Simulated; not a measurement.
Nudged elastic band run: BBrF2H2

Input file:

```yaml
crystal:
  periodic: [false, false, false]
  atoms:
    - { symbol: B, position_ang: [-0.012496, 0.480005, -0.173686] }
    - { symbol: H, position_ang: [-0.018903, 0.86525, 0.967725] }
    - { symbol: F, position_ang: [1.129069, 0.32487, -0.841855] }
    - { symbol: F, position_ang: [-1.148667, 0.253338, -0.830523] }
    - { symbol: Br, position_ang: [0.091744, -2.700131, 1.077426] }
    - { symbol: H, position_ang: [0.095253, -2.308633, 2.460113] }
basis:
  gaussian: { orbitals: def2-SVPD }
hamiltonian:
  xc: pbe
neb:
  order_check: false
  images: 9
  f_tol: 0.5
  max_iterations: 60
  final_atoms:
    - { symbol: B, position_ang: [0.02001929, -0.63759638, -0.52790213] }
    - { symbol: H, position_ang: [0.00667897, 0.38912972, 2.28817122] }
    - { symbol: F, position_ang: [1.14335841, 0.06793304, -0.58556825] }
    - { symbol: F, position_ang: [-1.14454547, -0.00120595, -0.57016467] }
    - { symbol: Br, position_ang: [0.07850449, -2.54682802, -0.41174891] }
    - { symbol: H, position_ang: [0.03198431, -0.35673341, 2.46641274] }
  initial_path:
    images:
      - { positions_ang: [[-0.012496, 0.480005, -0.173686], [-0.018903, 0.86525, 0.967725], [1.129069, 0.32487, -0.841855], [-1.148667, 0.253338, -0.830523], [0.091744, -2.700131, 1.077426], [0.095253, -2.308633, 2.460113]] }
      - { positions_ang: [[-0.01030911, 0.38702304, -0.13530304], [-0.01493895, 0.68448408, 1.08563822], [1.13134982, 0.26790546, -0.80211249], [-1.14807777, 0.20990043, -0.79233765], [0.09361228, -2.60562591, 0.99758055], [0.08436372, -2.0289881, 2.30573442]] }
      - { positions_ang: [[-0.00812221, 0.29404109, -0.09692009], [-0.01097489, 0.50371815, 1.20355144], [1.13363064, 0.21094091, -0.76236999], [-1.14748854, 0.16646287, -0.7541523], [0.09548056, -2.51112082, 0.91773511], [0.07347444, -1.7493432, 2.15135583]] }
      - { positions_ang: [[-0.00593532, 0.20105913, -0.05853713], [-0.00701084, 0.32295223, 1.32146467], [1.13591145, 0.15397637, -0.72262748], [-1.1468993, 0.1230253, -0.71596695], [0.09734884, -2.41661573, 0.83788966], [0.06258516, -1.46969831, 1.99697725]] }
      - { positions_ang: [[-0.00374842, 0.10807718, -0.02015418], [-0.00304678, 0.1421863, 1.43937789], [1.13819227, 0.09701182, -0.68288498], [-1.14631007, 0.07958774, -0.67778161], [0.09921712, -2.32211063, 0.75804421], [0.05169588, -1.19005341, 1.84259866]] }
      - { positions_ang: [[-0.00156153, 0.01509522, 0.01822878], [0.00091727, -0.03857962, 1.55729111], [1.14047309, 0.04004728, -0.64314247], [-1.14572084, 0.03615017, -0.63959626], [0.1010854, -2.22760554, 0.67819876], [0.0408066, -0.91040851, 1.68822008]] }
      - { positions_ang: [[0.00275463, -0.1154431, -0.0909974], [0.00206961, 0.04696225, 1.70346713], [1.14105015, 0.04562443, -0.63162763], [-1.14548577, 0.02867895, -0.62570994], [0.09656922, -2.29145004, 0.46020923], [0.03904215, -0.79967349, 1.84385861]] }
      - { positions_ang: [[0.0070708, -0.24598142, -0.20022359], [0.00322195, 0.13250411, 1.84964316], [1.14162722, 0.05120158, -0.62011279], [-1.14525069, 0.02120772, -0.61182362], [0.09205304, -2.35529453, 0.2422197], [0.03727769, -0.68893847, 1.99949714]] }
      - { positions_ang: [[0.01138696, -0.37651974, -0.30944977], [0.00437429, 0.21804598, 1.99581918], [1.14220428, 0.05677874, -0.60859794], [-1.14501562, 0.0137365, -0.5979373], [0.08753685, -2.41913903, 0.02423016], [0.03551323, -0.57820345, 2.15513567]] }
      - { positions_ang: [[0.01570313, -0.50705806, -0.41867595], [0.00552663, 0.30358785, 2.1419952], [1.14278135, 0.06235589, -0.5970831], [-1.14478055, 0.00626527, -0.58405099], [0.08302067, -2.48298352, -0.19375937], [0.03374877, -0.46746843, 2.31077421]] }
      - { positions_ang: [[0.02001929, -0.63759638, -0.52790213], [0.00667897, 0.38912972, 2.28817122], [1.14335841, 0.06793304, -0.58556825], [-1.14454547, -0.00120595, -0.57016467], [0.07850449, -2.54682802, -0.41174891], [0.03198431, -0.35673341, 2.46641274]] }
```

Command:

```bash
$ dft run input.yaml --threads 4 --pin off --max-ram 5120MiB --backend cpu --events-out ev --progress --plain --runs-dir out
```

Output, in part (warnings, iteration lines, the closing report on the highest movable image, with atoms numbered from 0):

```
NEB end point (image 0): max|allowed force component| = 5.181e-3 eV/Å (the criterion of neb.relax_end_points is 1.000e-1)
NEB end point (image 10): max|allowed force component| = 2.420e-3 eV/Å (the criterion of neb.relax_end_points is 1.000e-1)
NEB iter   1: max|band force component| = 5.488e0 eV/Å  barrier→ = 2.0824 eV  barrier← = 2.4421 eV  Δτ_max = 0.2000 Å  (288 SCF iters)
NEB iter   2: max|band force component| = 2.918e0 eV/Å  barrier→ = 1.2113 eV  barrier← = 1.5710 eV  Δτ_max = 0.1994 Å  (295 SCF iters)
NEB iter   3: max|band force component| = 3.284e0 eV/Å  barrier→ = 0.9099 eV  barrier← = 1.2696 eV  Δτ_max = 0.1040 Å  (297 SCF iters)
NEB iter   4: max|band force component| = 2.085e0 eV/Å  barrier→ = 0.8791 eV  barrier← = 1.2387 eV  Δτ_max = 0.1017 Å  (276 SCF iters)
NEB iter   5: max|band force component| = 9.083e-1 eV/Å  barrier→ = 0.8452 eV  barrier← = 1.2049 eV  Δτ_max = 0.1903 Å  (269 SCF iters)
NEB iter   6: max|band force component| = 9.439e0 eV/Å  barrier→ = 0.8368 eV  barrier← = 1.1964 eV  Δτ_max = 0.1030 Å  (263 SCF iters)
NEB iter   7: max|band force component| = 3.291e0 eV/Å  barrier→ = 0.8179 eV  barrier← = 1.1776 eV  Δτ_max = 0.1561 Å  (259 SCF iters)
NEB iter   8: max|band force component| = 1.348e0 eV/Å  barrier→ = 0.8233 eV  barrier← = 1.1830 eV  Δτ_max = 0.1996 Å  (281 SCF iters)
NEB iter   9: max|band force component| = 4.615e0 eV/Å  barrier→ = 0.8078 eV  barrier← = 1.1675 eV  Δτ_max = 0.1025 Å  (273 SCF iters)
NEB iter  10: max|band force component| = 2.541e0 eV/Å  barrier→ = 0.8050 eV  barrier← = 1.1646 eV  Δτ_max = 0.1941 Å  (276 SCF iters)
NEB iter  11: max|band force component| = 1.535e0 eV/Å  barrier→ = 0.7354 eV  barrier← = 1.0951 eV  Δτ_max = 0.2000 Å  (289 SCF iters)
NEB iter  12: max|band force component| = 4.980e0 eV/Å  barrier→ = 0.9236 eV  barrier← = 1.2832 eV  Δτ_max = 0.1053 Å  (276 SCF iters)
NEB iter  13: max|band force component| = 2.104e0 eV/Å  barrier→ = 0.6741 eV  barrier← = 1.0338 eV  Δτ_max = 0.1251 Å  (277 SCF iters)
NEB iter  14: max|band force component| = 7.981e-1 eV/Å  barrier→ = 0.6643 eV  barrier← = 1.0240 eV  CI = image 5  Δτ_max = 0.1976 Å  (260 SCF iters)
NEB iter  15: max|band force component| = 1.527e0 eV/Å  barrier→ = 0.8446 eV  barrier← = 1.2043 eV  CI = image 5  Δτ_max = 0.1000 Å  (269 SCF iters)
NEB iter  16: max|band force component| = 3.496e-1 eV/Å  barrier→ = 0.8339 eV  barrier← = 1.1936 eV  CI = image 5  Δτ_max = 0.0000 Å  (502 SCF iters)
Total energy: -76161.57408387 eV, -2798.8862234131 hartree
Atom 0 at     0.012902    -0.215805     0.117177 Å, force    -0.011474     0.098046    -0.071518 eV/Å
Atom 1 at     0.006384     0.212111     1.374418 Å, force     0.002758    -0.084293     0.133571 eV/Å
Atom 2 at     1.170559     0.116265    -0.479795 Å, force     0.018925     0.017834     0.011938 eV/Å
Atom 3 at    -1.168630     0.047684    -0.467581 Å, force    -0.014923     0.017024     0.010655 eV/Å
Atom 4 at     0.078264    -2.378559     0.653630 Å, force     0.009364    -0.326389     0.031316 eV/Å
Atom 5 at     0.036521    -0.866997     1.461352 Å, force    -0.004651     0.277779    -0.115963 eV/Å
Dipole moment:     0.001432     0.019027     0.364599 e Å
```

It converged. The threshold of 0.5 eV/Å is loose, so the images may lie well off the minimum-energy path. The order of the point at the top wasn't checked. The orbitals stay closed-shell, which can raise the energy where a bond breaks towards radicals; this wasn't checked here.

Final band (atoms are numbered from 1 in the order of the input):

| image | path coordinate (Å) | energy (kcal/mol) | B1–H2 (Å) | Br5–H6 (Å) | B1–Br5 (Å) |
| --- | --- | --- | --- | --- | --- |
| 0 | 0.00 | 0.0 | 1.20 | 1.44 | 3.42 |
| 1 | 0.49 | 0.2 | 1.21 | 1.44 | 3.35 |
| 2 | 0.97 | 1.2 | 1.20 | 1.43 | 3.33 |
| 3 | 1.46 | 2.9 | 1.21 | 1.44 | 3.11 |
| 4 | 1.95 | 9.2 | 1.23 | 1.49 | 2.69 |
| 5 | 2.44 | 19.2 | 1.33 | 1.71 | 2.23 |
| 6 | 2.85 | 8.2 | 1.58 | 2.09 | 2.03 |
| 7 | 3.27 | -1.8 | 1.98 | 2.44 | 1.95 |
| 8 | 3.68 | -6.5 | 2.36 | 2.82 | 1.92 |
| 9 | 4.10 | -8.0 | 2.72 | 3.17 | 1.92 |
| 10 | 4.51 | -8.3 | 3.00 | 3.62 | 1.91 |

Time of the run: 2 min on 4 threads of AMD EPYC 7B13 (Zen 3), with other jobs on the host, peak memory 0.19 GiB.
